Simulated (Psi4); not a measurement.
The Psi4 input:
```
memory 2 GB

molecule {
-1 2
  B     0.32270000    0.09790000   -0.47190000
  H    -0.48405000   -0.14685000    0.70785000
}

set basis sto-3g
set reference uhf
set stability_analysis follow
set scf_type pk

energy('scf')
print_variables()
```

Problem. Give the nuclear repulsion energy at this geometry, whose B-H bond is stretched. It depends only on the nuclei, not on the method or basis.

Solution. 1.8247 Eh

Problem. What is the computed <S^2> (HF/STO-3G)?

Solution. 0.755

A gas-phase anion may not be bound at this level; its electronic values then depend on the basis.

The <S^2> belongs to a symmetric UHF solution that isn't the lowest: the stability analysis finds a negative eigenvalue (-0.0295, B1) for a symmetry-breaking rotation, which the run didn't follow.
